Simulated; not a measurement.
Valence configurations of the uranium ion U+ (all share [Rn]). All-electron calculation, scalar-relativistic Kohn-Sham, LDA (Slater exchange, Perdew-Wang correlation), spin-polarised, spherical densities, finite nucleus; open shells are filled with parallel spins first (spin-orbit coupling, left out, can overturn this in heavy ions); Fermi nuclear charge, rms radius 5.8571 fm. Program: a radial shooting solver on a logarithmic mesh with Libxc functionals. Energies are relative to 5f3 7s2; eigenvalues in eV for spin up.

\begin{tabular}{lrrrrrr}
valence & E (eV) & moment (Bohr magnetons) & e(5f) & e(6d) & e(7p) & e(7s) \\ \hline
5f3.5 7s1.5 & -0.442 & 4 & -9.382 & - & - & -9.803 \\
5f3 7s2 & 0.000 & 3 & -11.491 & - & - & -10.260 \\
5f3 6d0.5 7s1.5 & 0.329 & 4 & -10.863 & -8.902 & - & -10.148 \\
5f4 6d0.5 7s0.5 & 0.602 & 5 & -6.951 & -7.204 & - & -9.039 \\
5f2.5 6d0.5 7s2 & 1.433 & 3 & -13.086 & -9.763 & - & -10.606 \\
5f3 7s1.5 7p0.5 & 1.921 & 4 & -12.164 & - & -6.459 & -10.853 \\
5f2 6d1 7s2 & 3.385 & 3 & -14.731 & -10.350 & - & -10.931 \\
5f3 7s1 7p1 & 3.623 & 5 & -12.782 & - & -6.893 & -11.376 \\
5f2 7s2 7p1 & 7.833 & 3 & -17.498 & - & -7.379 & -12.326 \\
5f1 6d2 7s2 & 8.937 & 3 & -18.139 & -11.506 & - & -11.522 \\
\end{tabular}

NIST lists [Rn] 5f3 7s2 as the ground configuration; this level of theory puts 5f3.5 7s1.5 lower, by 0.442 eV. The energies are those of spherical high-spin densities, not of single terms.

Run times: 10 timed runs behind this took 0.24 to 0.36 s of wall time each (median 0.3 s), on one thread (processor not recorded).
